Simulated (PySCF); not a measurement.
From one molecule to another.

First species: C₅H₁₅PSi.
SMILES: `CC(C)P(C)C[SiH3]`

Second species: C5H9NSi.
SMILES: `C1[C@H]([C@@H]1C#C)[SiH2]N`

Levels: PBE0/pcSseg-1 for dipole moment, HOMO energy, LUMO energy and HOMO–LUMO gap; GFN2-xTB for rotational constant A and rotational constant C. Geometries: GFN2-xTB. Each species is one conformer at its optimised geometry, gas phase, non-relativistic unless stated. Electronic properties by PySCF.

Dipoles, sizes and rotational constants follow the conformer. The torsions of the flexible species, by atom-mapped SMILES:
- `[CH3:1][CH:2]([CH3:3])[P:4]([CH3:5])[CH2:6][SiH3:7]`: C1–C2–P4–C5 -63°, C2–P4–C6–Si7 176°
- `[CH:1]#[C:2][C@@H:3]1[CH2:4][C@H:5]1[SiH2:6][NH2:7]`: C4–C5–Si6–N7 29°, H–N7–Si6–C5 -56°, H–N7–Si6–C5 168°

Values for the first species:

* Dipole moment: 1.47 D
* HOMO energy: -6.53 eV
* LUMO energy: 0.75 eV
* HOMO–LUMO gap: 7.28 eV
* Rotational constant A: 3.155 GHz
* Rotational constant C: 0.773 GHz

Estimate the same properties for the second species, and the change in each.

```
             property      first     second  second less first
        dipole moment     1.47 D     1.90 D            +0.43 D
          HOMO energy   -6.53 eV   -7.07 eV           -0.54 eV
          LUMO energy    0.75 eV    0.58 eV           -0.17 eV
        HOMO–LUMO gap    7.28 eV    7.65 eV           +0.37 eV
rotational constant A  3.155 GHz  5.384 GHz         +2.229 GHz
rotational constant C  0.773 GHz  1.045 GHz         +0.272 GHz
```

On the first: A dipole of 1.47 D is allowed in C1, and pure rotational transitions are dipole-allowed. The dipole equals about 4.9 × 10⁻³⁰ C·m (1 D = 3.33564 × 10⁻³⁰ C·m).

On the second: The dipole matches unit charges of opposite sign 0.39 Å apart (1 e·Å = 4.8032 D).

Of two timed runs behind this (PBE0/pcSseg-1 NMR shielding; inputs of 16 to 22 atoms), the shorter took 25 s of wall time and the longer 34 s, on one thread of Arm Neoverse V1 (where recorded). Some hosts were shared with other jobs, which can slow a run.
